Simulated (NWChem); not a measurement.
# C$_{2}$H$_{5}$FO$_{2}$Si; SMILES O=CCO[SiH2]F

```xyz
11

O      0.2985    -3.3184    -0.0990
C     -0.1685    -2.2718     0.2512
C      0.3369    -0.9306    -0.2333
O     -0.4350     0.0926     0.3269
Si    -0.4799     1.6688    -0.1625
F      0.9247     2.3968     0.1871
H     -1.0226    -2.1954     0.9745
H      1.4019    -0.8455     0.0539
H      0.3033    -0.9331    -1.3407
H     -1.5614     2.3157     0.6111
H     -0.6432     1.7443    -1.6391
```
Atoms are numbered in this order, from 1.

All runs: NWChem. Coordinates come from a PBE0/def2-SVP optimisation. Level B3LYP/def2-SVP: energy and gradient; each run changes one setting, and changes count from the defaults (medium grid, exact Coulomb integrals, symmetry on).

| setting | size of the energy change (μHa) | largest change of a gradient component (μHa/bohr) |
|---|---|---|
| defaults | < 10 | < 30 |
| Becke weights | 20 | 80 |
| symmetry off | < 10 | other frame |
| tight SCF thresholds and tolerances | < 10 | < 30 |
